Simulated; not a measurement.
Species: Er4+. Configuration: [Xe] 4f10.

All-electron calculation, scalar-relativistic Kohn-Sham, PBE, spin-polarised, spherical densities, point nucleus; open shells are filled with parallel spins first (spin-orbit coupling, left out, can overturn this in heavy ions). Program: a radial shooting solver on a logarithmic mesh with Libxc functionals.

Energy parts (eV):
total: -356011.47
kinetic: 386048.43
electron-nucleus: -870339.87
Hartree: 135786.18
exchange-correlation: -7506.22

Orbitals (lengths in bohr, moments of r in powers of bohr; <r^-3> diverges for s and p1/2):
orbital  occ.  eigenvalue (eV)   <1/r>      <r^2>      <r^4>  <r^-3>
1s up       1        -57431.13   77.58  0.0005677  8.638e-07       -
1s down     1        -57431.13   77.58  0.0005677  8.638e-07       -
2s up       1        -9694.163   18.06   0.008834  0.0001343       -
2s down     1        -9694.117   18.06   0.008834  0.0001343       -
2p up       3        -8579.513   16.67   0.007188  0.0001022   14320
2p down     3        -8579.480   16.67   0.007188  0.0001022   14320
3s up       1        -2217.187   6.656    0.05806   0.005080       -
3s down     1        -2215.310   6.660    0.05800   0.005069       -
3p up       3        -1878.201   6.217    0.05847   0.005370    3083
3p down     3        -1876.326   6.221    0.05839   0.005356    3088
3d up       5        -1453.911   5.892    0.04879   0.004217   408.9
3d down     5        -1452.481   5.896    0.04871   0.004201   409.6
4s up       1        -483.6425   2.818     0.2901     0.1222       -
4s down     1        -479.7324   2.817     0.2903     0.1224       -
4p up       3        -371.8463   2.581     0.3282     0.1608   701.3
4p down     3        -368.0064   2.579     0.3286     0.1613   700.0
4d up       5        -222.1101   2.286     0.3889     0.2449   78.68
4d down     5        -218.3464   2.283     0.3902     0.2472   78.40
4f up       7         -57.7079   1.770     0.6586      1.033   12.02
4f down     3         -54.2609   1.750     0.6887      1.161   11.79
5s up       1        -100.1015   1.109      1.610      3.771       -
5s down     1         -98.3832   1.098      1.636      3.898       -
5p up       3         -72.0615  0.9502      2.133      6.789   104.5
5p down     3         -70.8114  0.9386      2.174      7.066   101.1

The highest occupied level is 4f down at -54.261 eV. The density falls to 0.001 e/bohr^3 at r = 2.98 bohr.

Time and hardware: the run behind this needed 0.26 s of wall time on one thread of Arm Neoverse V2. The host was shared with other jobs, which can slow a run.
